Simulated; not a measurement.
Species: the boron ion B4+. Configuration: 1s0.5 2p0.5 (fractional occupations, a model configuration).

Method: Dirac Kohn-Sham, PBE, spin-unpolarised, spherical densities, point nucleus; open shells fill j = l - 1/2 first; computed with a radial shooting solver on a logarithmic mesh with Libxc functionals.

Energy parts (eV):
total: -210.778
kinetic: 210.653
electron-nucleus: -423.160
Hartree: 21.421
exchange-correlation: -19.692

Orbitals (lengths in bohr, moments of r in powers of bohr; <r^-3> diverges for s and p1/2; r(max) is where P^2 peaks):
[
 {"orbital": "1s1/2", "occ.": "0.5", "eigenvalue (eV)": "-319.9300", "<1/r>": "5.040", "<r^-3>": "-", "<r^2>": "0.1192", "r(max)": "0.1977", "small-component weight": "3.38e-04"},
 {"orbital": "2p1/2", "occ.": "0.5", "eigenvalue (eV)": "-68.8407", "<1/r>": "1.181", "<r^-3>": "-", "<r^2>": "1.367", "r(max)": "0.8470", "small-component weight": "7.42e-05"},
 {"orbital": "2p3/2", "occ.": "0", "eigenvalue (eV)": "-68.8166", "<1/r>": "1.180", "<r^-3>": "4.504", "<r^2>": "1.368", "r(max)": "0.8474", "small-component weight": "7.41e-05"}
]

The highest occupied level is 2p1/2 at -68.841 eV. Summed over all electrons, <r^2> = 0.7432 bohr^2, which gives a Langevin (diamagnetic) susceptibility term of -0.589 x 10^-6 cm^3/mol. The density falls to 0.001 e/bohr^3 at r = 2.07 bohr.

Run on one thread of a shared host, so times are rough (Arm Neoverse N1): 0.04 s of CPU time, 0.04 s wall, 10 iterations on 2476 mesh points.
